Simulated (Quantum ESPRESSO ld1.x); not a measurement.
Input (ld1.x (Quantum ESPRESSO 7.5)):

```
 &input
    atom='Cf',
    iswitch=1,
    rel=1,
    dft='REVPBE',
    config='[Kr] 4d10 4f11 5s0 5p0',
    verbosity='high',
    prefix='ld1',
    max_out_wfc=37,
    file_charge='ld1.rho',
 /
```

Command: `OMP_NUM_THREADS=1 ld1.x < ld1.in > ld1.out`

It prints (banner and zero overlaps left out):

```
     Program LD1 v.7.5 starts

     --------------------------- All-electron run ----------------------------

     scalar relativistic calculation

     atomic number is 98.00
     dft =REVPBE   lsd =0 sic =0 latt =0  beta=0.20 tr2=1.0E-14
     Exchange-correlation= REVPBE
                           (   1   4   4   4   0   0   0)
     mesh =2149 r(mesh) =  99.38811 a.u. xmin = -8.00 dx = 0.00800
     1 Ry =  13.60569312 eV, c = 137.03599908

     n l     nl                  e(Ry)          e(Ha)          e(eV)
     1 0     1S 1( 2.00)  -10099.090454267   -5049.545227133-137405.1255421
     2 0     2S 1( 2.00)   -2027.116165546   -1013.558082773 -27580.3204731
     2 1     2P 1( 6.00)   -1662.147546481    -831.073773241 -22614.6694426
     3 0     3S 1( 2.00)    -603.982843141    -301.991421570  -8217.6052153
     3 1     3P 1( 6.00)    -504.047406608    -252.023703304  -6857.9143337
     4 0     4S 1( 2.00)    -235.305505360    -117.652752680  -3201.4944961
     4 1     4P 1( 6.00)    -201.768949568    -100.884474784  -2745.2064096
     3 2     3D 1(10.00)    -426.954481454    -213.477240727  -5809.0116521
     4 2     4D 1(10.00)    -171.861685819     -85.930842910  -2338.2973569
     4 3     4F 1(11.00)    -142.318554230     -71.159277115  -1936.3425746
     5 0     5S 1( 0.00)    -121.331484344     -60.665742172  -1650.7989421
     5 1     5P 1( 0.00)    -108.050224241     -54.025112121  -1470.0981929

     final scf error:  8.3E-15 reached in  31 iterations

     Etot =  -64023.257153 Ry,  -32011.628577 Ha, -871080.789564 eV

     Ekin =   78120.316270 Ry,   39060.158135 Ha, 1062881.049844 eV
     Encl = -157823.752542 Ry,  -78911.876271 Ha,-2147301.544612 eV
     Eh   =   16617.172794 Ry,    8308.586397 Ha,  226088.153613 eV
     Exc  =    -936.993676 Ry,    -468.496838 Ha,  -12748.448408 eV
```

Run on one thread of a shared host, so times are rough (Intel(R) Xeon(R) Processor @ 2.60GHz): 0.73 s of CPU time, 0.75 s wall, 31 iterations on 2149 mesh points.
